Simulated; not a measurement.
`[Cl][Zn][Br]` + `CNC` → `C[N](C)[Zn][Br]` + HCl  (ligand exchange at a Zn–Cl bond)

Gas-phase electronic energies from the program, PBE0-D4/def2-TZVP geometries. CCSD(T)/CBS adds triple-zeta CCSD(T) − MP2 to the extrapolated MP2 energy (def2 sets, frozen cores). This one scheme is used for every species. DFT in def2-TZVPP. B3LYP here is the variant with VWN-RPA as its local correlation; programs differ in this. HSE06 is defined as in plane-wave codes. For Br outer-core shells are correlated without core-valence functions, which leaves a few kJ/mol of doubt a bond. Scalar relativity is left out up to krypton. One conformer a species, not always the lowest.

| level | ΔE (kJ/mol) | difference from CCSD(T)/CBS |
| --- | --- | --- |
| PBE-D4 | 116.5 | -10.3 |
| revPBE-D4 | 116.2 | -10.6 |
| B3LYP-D4 | 123.4 | -3.4 |
| r2SCANh-D4 | 127.2 | 0.4 |
| BHLYP-D4 | 136.2 | 9.4 |
| ωB97X-V | 126.9 | 0.1 |
| ωB97M-V | 127.2 | 0.4 |
| PBE-QIDH | 128.3 | 1.5 |
| PBE0 | 130.6 | 3.8 |
| r2SCANh | 128.6 | 1.8 |
| HSE06 | 130.7 | 3.9 |
| RPA@PBE/def2-TZVPP | 109.8 | -17.0 |
| HF/def2-SVP | 155.0 | 28.2 |
| MP2/def2-TZVPP | 113.1 | -13.7 |
| CCSD(T)/def2-TZVPP | 117.2 | -9.6 |
| CCSD/CBS(def2) | 132.3 | 5.5 |
| CCSD(T)/CBS | 126.8 | 0 |

Problem. What do rigid-rotor, harmonic-oscillator terms from PBE0-D4/def2-TZVP frequencies (298.15 K, 1 bar) make of the CCSD(T)/CBS value? (An estimate is asked.)

Solution. The program gave: ΔZPE = -15.2 kJ/mol, ΔH = +114.9 kJ/mol, ΔS = 1 J/(mol·K), ΔG = +114.8 kJ/mol.

Largest T1 diagnostic among the species: 0.013.

From BLYP to BHLYP (50 % exact exchange), in def2-TZVPP and without D4, ΔE moves by +19.2 kJ/mol. The D4 term adds −5.8 kJ/mol with B3LYP and −3.4 kJ/mol with PBE0; it sums over pairs of atoms, weighted by their polarisabilities, and B3LYP, whose exchange is more repulsive, gets the larger term. Leaving LDA and LC-ωPBE aside and taking each functional with its dispersion term where it has one, the values, not all of them listed here, spread over 21.9 kJ/mol, from BLYP-D4 to BHLYP-D4. LDA lies −13.2 kJ/mol from PBE without D4.

Wall times of runs on species here (2 to 11 atoms): CCSD(T)/def2-SVP single point (2 runs), 0.1 to 1.4 s each on 2 threads; BHLYP-D4/def2-TZVPP single point (4 runs), 0.25 to 9.5 s each on 2 to 4 threads, plus one NVIDIA H100 GPU for one of the runs; B97M-V/def2-TZVPP single point (4 runs), 0.7 to 11 s each on 2 to 4 threads, plus one NVIDIA H100 GPU for one of the runs; PBE0-D4/def2-TZVP vibrational analysis (4 runs), 1.5 s to 6.3 min each on 2 to 4 threads, plus one NVIDIA H100 GPU for one of the runs. The processor was Arm Neoverse V2 (where recorded). Some hosts and some GPUs were shared, and the program was a development build.
